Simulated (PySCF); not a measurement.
Computed with B3LYP-D3(BJ)/def2-TZVP // r2SCAN-D4/def2-SVP run with PySCF 2.14.0. Isolated molecules, 0 K electronic values unless said otherwise. One relaxed conformer stands for a flexible species; it need not be the lowest. B3LYP has the VWN-RPA correlation part, as in Gaussian. 

Reference species: [Zn(OCH3)2] (neutral, multiplicity 1).

| Quantity | Result |
|---|---|
| HOMO–LUMO gap | 5.92 eV |
| coordination number | 2 |

Changed species: [Zn(N(CH3)2)2] (2 of 2 OCH3 replaced by N(CH3)2; the reference has 0 of 2 OCH3 replaced by N(CH3)2).

### Question
Predict the effect on the HOMO–LUMO gap and coordination number.

### Answer
the HOMO–LUMO gap falls by 0.86 eV, to 5.06 eV; the coordination number is nearly the same.
